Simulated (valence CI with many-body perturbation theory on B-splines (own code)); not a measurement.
# Level structure of Fl¹⁰⁹⁺

Calculated by valence CI with perturbative core correlation (CI+MBPT): three valence electrons over a frozen Dirac-Fock core [He], radial functions for each j: 11 s, 11 p, 9 d, 7 f, 5 g, 2 h, 1 i, with the one-electron correlation potential Σ1, the two-electron term Σ2, the three-electron term Σ3, Breit, model QED; selected CI, second order for the rest (own B-spline code, finite nucleus).

No measured spectrum was set against this ion. As an estimate, large intervals hold to a few tenths of a per cent, small ones and those within an open d or f shell to about a per cent. The start configuration was taken from a lighter ion of the sequence.

Levels 1 to 45 of 99, with energies above the lowest level, (2s^2 2p1/2) J=1/2. "Leading %" is the weight of the configuration and term that name the level; weights of strongly mixed levels are sums over their largest components and can fall short. In the jj column 3d3/2^4 stands for four electrons in 3d with j = 3/2.

```
No.  Configuration  Term    J  E (eV)  Leading %              Leading jj  Second component
  1          2s²2p   ²P°  1/2       0        100      2s^2 2p1/2 (100 %)                  
  2          2s2p²    ⁴P  1/2     484         45      2s 2p1/2^2 (100 %)     33 % 2s2p² ²S
  3          2s²2p   ²P°  3/2   12669         98       2s^2 2p3/2 (98 %)                  
  4          2s2p²    ⁴P  3/2   12952         89  2s 2p1/2 2p3/2 (100 %)      7 % 2s2p² ²D
  5          2s2p²    ²D  5/2   12984         66  2s 2p1/2 2p3/2 (100 %)     34 % 2s2p² ⁴P
  6          2s2p²    ²D  3/2   13144         60  2s 2p1/2 2p3/2 (100 %)     39 % 2s2p² ²P
  7          2s2p²    ²P  1/2   13151         67  2s 2p1/2 2p3/2 (100 %)     33 % 2s2p² ⁴P
  8            2p³   ²P°  3/2   13629         50    2p1/2^2 2p3/2 (98 %)      27 % 2p³ ²D°
  9          2s2p²    ⁴P  5/2   25663         66      2s 2p3/2^2 (100 %)     34 % 2s2p² ²D
 10          2s2p²    ²S  1/2   25876         67      2s 2p3/2^2 (100 %)     22 % 2s2p² ⁴P
 11          2s2p²    ²P  3/2   25880         56      2s 2p3/2^2 (100 %)     33 % 2s2p² ²D
 12            2p³   ⁴S°  3/2   26188         56   2p1/2 2p3/2^2 (100 %)      44 % 2p³ ²D°
 13            2p³   ²D°  5/2   26197        100   2p1/2 2p3/2^2 (100 %)                  
 14            2p³   ²P°  1/2   26320        100   2p1/2 2p3/2^2 (100 %)                  
 15          2s²3s    ²S  1/2   32779         97          2s^2 3s (97 %)                  
 16          2s²3p   ²P°  1/2   32917         93       2s^2 3p1/2 (93 %)                  
 17         2s2p3s   ⁴P°  1/2   33043         87      2s 2p1/2 3s (98 %)   11 % 2s2p3s ²P°
 18         2s2p3s   ⁴P°  3/2   33070         56     2s 2p1/2 3s (100 %)   44 % 2s2p3s ²P°
 19         2s2p3p    ⁴D  1/2   33148         73  2s 2p1/2 3p1/2 (100 %)    22 % 2s2p3p ²P
 20         2s2p3s   ²P°  1/2   33160         96      2s 2p1/2 3s (97 %)                  
 21         2s2p3p    ⁴D  3/2   33172         38  2s 2p1/2 3p1/2 (100 %)    36 % 2s2p3p ²D
 22         2s2p3p    ⁴P  1/2   33309         43   2s 2p1/2 3p1/2 (98 %)    32 % 2s2p3p ²S
 23          2p²3s    ⁴P  1/2   33615         43       2p1/2^2 3s (97 %)     32 % 2p²3s ²S
 24          2p²3p   ²P°  1/2   33702         48    2p1/2^2 3p1/2 (97 %)    36 % 2p²3p ⁴D°
 25          2s²3p   ²P°  3/2   36664         98       2s^2 3p3/2 (98 %)                  
 26          2s²3d    ²D  3/2   36754         97       2s^2 3d3/2 (97 %)                  
 27         2s2p3p    ⁴P  3/2   36925         34  2s 2p1/2 3p3/2 (100 %)    25 % 2s2p3p ⁴D
 28         2s2p3p    ²D  5/2   36955         44  2s 2p1/2 3p3/2 (100 %)    40 % 2s2p3p ⁴D
 29         2s2p3p    ²D  3/2   36970         44   2s 2p1/2 3p3/2 (99 %)    26 % 2s2p3p ²P
 30         2s2p3p    ²P  1/2   36976         44  2s 2p1/2 3p3/2 (100 %)    22 % 2s2p3p ²S
 31         2s2p3d   ⁴F°  3/2   37002         64  2s 2p1/2 3d3/2 (100 %)   15 % 2s2p3d ²D°
 32         2s2p3d   ²F°  5/2   37032         40  2s 2p1/2 3d3/2 (100 %)   34 % 2s2p3d ⁴F°
 33         2s2p3d   ²P°  3/2   37052         29  2s 2p1/2 3d3/2 (100 %)   27 % 2s2p3d ²D°
 34         2s2p3d   ⁴D°  1/2   37060         51  2s 2p1/2 3d3/2 (100 %)   44 % 2s2p3d ²P°
 35          2p²3p   ²P°  3/2   37468         37    2p1/2^2 3p3/2 (97 %)    18 % 2p²3p ⁴D°
 36          2s²3d    ²D  5/2   37506         98       2s^2 3d5/2 (98 %)                  
 37          2p²3d    ²D  3/2   37537         44    2p1/2^2 3d3/2 (98 %)     31 % 2p²3d ⁴F
 38         2s2p3d   ⁴P°  5/2   37755         33  2s 2p1/2 3d5/2 (100 %)   31 % 2s2p3d ⁴D°
 39         2s2p3d   ²F°  7/2   37785         44  2s 2p1/2 3d5/2 (100 %)   34 % 2s2p3d ⁴F°
 40         2s2p3d   ²F°  5/2   37803         44  2s 2p1/2 3d5/2 (100 %)   28 % 2s2p3d ²D°
 41         2s2p3d   ²P°  3/2   37811         40  2s 2p1/2 3d5/2 (100 %)   29 % 2s2p3d ²D°
 42          2p²3d    ²D  5/2   38292         38    2p1/2^2 3d5/2 (98 %)     17 % 2p²3d ⁴D
 43            2p³   ²P°  3/2   38998         50         2p3/2^3 (100 %)      28 % 2p³ ²D°
 44          2s²4s    ²S  1/2   43665         98          2s^2 4s (98 %)                  
 45          2s²4p   ²P°  1/2   43716         97       2s^2 4p1/2 (97 %)
```

The ionisation energy to 2s² ¹S0 of the next ion comes out as 56170 eV. All 99 levels together are meant to be complete up to 47395 eV.

Time and hardware: the calculation behind this took 1.8 min of wall time on one thread of Arm Neoverse V1. The host was shared with other jobs, which can slow a run.
